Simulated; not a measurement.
Input (BHLYP/def2-TZVPD):

Input:
```yaml
crystal:
  periodic: [false, false, false]
  atoms:
    - {symbol: Cl, position_ang: [-0.00000000, -0.00000000, -1.35530721]}
    - {symbol: Cl, position_ang: [0.00000000, 0.00000000, 1.35530721]}
basis:
  gaussian:
    orbitals: def2-TZVPD
hamiltonian:
  xc: {name: BHLYP}
total_charge: -1
magnetization: {spin_polarized: true, initial_magnetization: 1}
output: {forces: true}
```

Output:

```
WARN dft: RAYON_NUM_THREADS=1 ignored (pool sized by the plan → 1); use --threads N
Functional definition: BHLYP
integrals: 0.02 GiB planned
656 factors; their error is unknown
mean field: 0.31 GiB planned
mean field evaluation 1: about -25047.0087 eV, gradient 1.1e1 eV
mean field evaluation 2: about -25047.3016 eV, gradient 8.1e0 eV
mean field evaluation 4: about -25047.5588 eV, gradient 3.3e-1 eV
mean field evaluation 8: about -25047.6838 eV, gradient 2.3e-3 eV
mean field evaluation 16: about -25046.8086 eV, gradient 5.1e0 eV
mean field -25047.68383798 eV, -920.4854031157 hartree, gradient 2.6e-5 eV, S^2 0.758489; 1 other end points of the search recorded, 0 dependent functions left out
the calculation of the forces begins
reference -25047.68397101 eV, -920.4854080046 hartree; 18, 17 occupied and 74, 75 virtual orbitals, 656 factors
Total energy: -25047.68397101 eV, -920.4854080046 hartree
Atom 0 at    -0.000000    -0.000000    -1.355307 Å, force     0.000000     0.000000     0.224727 eV/Å
Atom 1 at     0.000000     0.000000     1.355307 Å, force    -0.000000     0.000000    -0.224727 eV/Å
Dipole moment:     0.000000    -0.000000    -0.000000 e Å
```
